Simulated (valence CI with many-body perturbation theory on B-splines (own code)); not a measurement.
**Forbidden lines of Sg100+**

Method: relativistic CI+MBPT: four valence electrons over a frozen Dirac-Fock core [He], radial functions for each j: 11 s, 11 p, 9 d, 7 f, 5 g, 2 h, 1 i, with the one-electron correlation potential Σ1 (screened to all orders), the two-electron term Σ2, the three-electron term Σ3, Breit, model QED; selected single and double excitations, second order for the rest (own B-spline code, finite nucleus).

No measured spectrum was set against this ion. As an estimate, large intervals hold to a few tenths of a per cent, small ones and those within an open d or f shell to about a per cent. Among the levels kept, up to 270 cm⁻¹ of a level comes from second order outside the variational space, and about a tenth of that is noise between levels of different J, which matters for small intervals.

Lines 1 to 36 of 36 in falling wavelength, among levels below 2576.0 Ry, chosen from the decays that carry over 1 % of a level's rate. Wavelengths and rates use the calculated energies. Electric multipoles are in the length gauge, E1 and E2 with the static RPA response of the core. S is in atomic units (e²a₀⁴ for E2 and M2, e²a₀⁶ for E3), for M1 in squared Bohr magnetons. Weak lines are less certain than strong ones. Lines between different terms over intervals too small for the method are left out, as are lines whose strength nearly cancels.

Levels are named by their leading jj configuration (3d3/2^4 stands for four electrons in 3d with j = 3/2), which in mixed levels can hold well under half, so a name can repeat and another be missing. Letters in brackets count levels of one name in rising energy.

```csv
λ vac (Å),Upper,Lower,Type,A (s⁻¹),S (a.u.)
1.504,(2s 2p1/2 2p3/2^2) J=2 [a],(2s 2p1/2^2 2p3/2) J=2,M1,3.45e+12,2.17e+00
1.499,(2s^2 2p1/2 2p3/2) J=1,(2s^2 2p1/2^2) J=0,M1,3.00e+12,1.12e+00
1.497,(2s^2 2p1/2 2p3/2) J=2,(2s^2 2p1/2^2) J=0,E2,8.28e+10,2.78e-06
1.484,(2s^2 2p3/2 3p1/2) J=1,(2s^2 2p1/2 3p1/2) J=0,M1,1.54e+12,5.60e-01
1.482,(2s^2 2p3/2^2) J=2,(2s^2 2p1/2 2p3/2) J=2,M1,2.31e+12,1.39e+00
1.482,(2s^2 2p3/2^2) J=2,(2s^2 2p1/2 2p3/2) J=2,E2,1.52e+11,4.83e-06
1.480,(2s^2 2p3/2^2) J=2,(2s^2 2p1/2 2p3/2) J=1,M1,2.29e+12,1.37e+00
1.466,(2s^2 2p3/2 3p1/2) J=2,(2s^2 2p1/2 3p1/2) J=1,M1,2.33e+12,1.36e+00
1.466,(2s^2 2p3/2 3p1/2) J=1,(2s^2 2p1/2 3p1/2) J=1,M1,7.74e+11,2.71e-01
1.463,(2s^2 2p3/2^2) J=0,(2s^2 2p1/2 2p3/2) J=2,E2,2.29e+11,1.37e-06
1.461,(2s^2 2p3/2^2) J=0,(2s^2 2p1/2 2p3/2) J=1,M1,4.73e+12,5.46e-01
1.406,(2s 2p1/2^2 2p3/2) J=2,(2s^2 2p1/2^2) J=0,M2,2.00e+10,4.91e-07
0.7019,(2s 2p1/2^2 3p1/2) J=0,(2s 2p1/2^2 2p3/2) J=1,M1,2.85e+12,3.65e-02
0.6971,(2s^2 2p3/2 3p1/2) J=2,(2s^2 2p3/2^2) J=0,E2,4.35e+12,3.20e-06
0.6970,(2s^2 2p3/2 3p1/2) J=1,(2s^2 2p3/2^2) J=0,M1,9.43e+11,3.55e-02
0.6963,(2s^2 2p1/2 3p1/2) J=1,(2s^2 2p1/2 2p3/2) J=2,E2,1.12e+13,4.92e-06
0.6963,(2s^2 2p1/2 3p1/2) J=1,(2s^2 2p1/2 2p3/2) J=2,M1,2.42e+12,9.10e-02
0.6960,(2s 2p1/2^2 3p1/2) J=0,(2s 2p1/2^2 2p3/2) J=2,E2,2.24e+13,3.27e-06
0.6958,(2s^2 2p1/2 3p1/2) J=1,(2s^2 2p1/2 2p3/2) J=1,E2,1.12e+13,4.91e-06
0.6958,(2s^2 2p1/2 3p1/2) J=1,(2s^2 2p1/2 2p3/2) J=1,M1,4.87e+11,1.83e-02
0.6928,(2s^2 2p3/2 3p1/2) J=2,(2s^2 2p3/2^2) J=2,E2,1.57e+13,1.12e-05
0.6928,(2s^2 2p3/2 3p1/2) J=2,(2s^2 2p3/2^2) J=2,M1,1.45e+12,8.91e-02
0.6927,(2s^2 2p3/2 3p1/2) J=1,(2s^2 2p3/2^2) J=2,E2,1.13e+13,4.81e-06
0.6927,(2s^2 2p3/2 3p1/2) J=1,(2s^2 2p3/2^2) J=2,M1,2.40e+12,8.88e-02
0.6922,(2s^2 2p1/2 3p1/2) J=0,(2s^2 2p1/2 2p3/2) J=2,E2,2.24e+13,3.18e-06
0.6918,(2s^2 2p1/2 3p1/2) J=0,(2s^2 2p1/2 2p3/2) J=1,M1,2.81e+12,3.45e-02
0.6160,(2s 2p1/2^2 3p3/2) J=2,(2s 2p1/2^2 2p3/2) J=1,E2,3.74e+12,1.48e-06
0.6114,(2s 2p1/2^2 3p3/2) J=2,(2s 2p1/2^2 2p3/2) J=2,E2,9.09e+12,3.47e-06
0.6109,(2s^2 2p1/2 3p3/2) J=2,(2s^2 2p1/2 2p3/2) J=2,E2,9.20e+12,3.50e-06
0.6109,(2s^2 2p1/2 3p3/2) J=1,(2s^2 2p1/2 2p3/2) J=2,E2,6.60e+12,1.50e-06
0.6106,(2s^2 2p1/2 3p3/2) J=2,(2s^2 2p1/2 2p3/2) J=1,E2,3.98e+12,1.51e-06
0.6105,(2s^2 2p1/2 3p3/2) J=1,(2s^2 2p1/2 2p3/2) J=1,E2,6.64e+12,1.51e-06
0.4339,(2s^2 2p1/2 3p3/2) J=2,(2s^2 2p1/2^2) J=0,E2,1.34e+13,9.22e-07
0.4338,(2s^2 2p1/2 3p3/2) J=1,(2s^2 2p1/2^2) J=0,M1,2.36e+12,2.14e-02
0.4246,(2s 2p1/2^2 3d3/2) J=2,(2s^2 2p1/2^2) J=0,E2,1.01e+14,6.25e-06
0.4167,(2s 2p1/2^2 3d5/2) J=2,(2s^2 2p1/2^2) J=0,E2,1.69e+14,9.50e-06
```

The calculation behind this took 2.6 min on one thread of Arm Neoverse V2. The host was shared with other jobs, which can slow a run.
